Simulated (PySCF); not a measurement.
# Removing the step error of a finite difference

System: C2H9AlClN, singlet, geometry from GFN2-xTB (such geometries of metal compounds can be far from the true shape). Level: PBE0/6-31G, polarisability (PySCF). Sums are taken with unrounded values, so a last digit can differ.

Second differences of the energy in a field along z gave a polarisability along z of 61.667 bohr³ at step 0.005 and 64.778 bohr³ at step 0.05 (atomic units).

Extrapolate to zero step.

The leading error of a symmetric difference goes as h², so A(h) = A0 + c h². Then c = (64.778 - (61.667))/(0.05² - 0.005²) = 1260 (atomic units) and A0 = 61.667 - c × 0.005² = 61.635 bohr³. The analytic value from the same program and level is 61.643 bohr³: the smaller step missed it by 0.024, the extrapolation by -0.008.
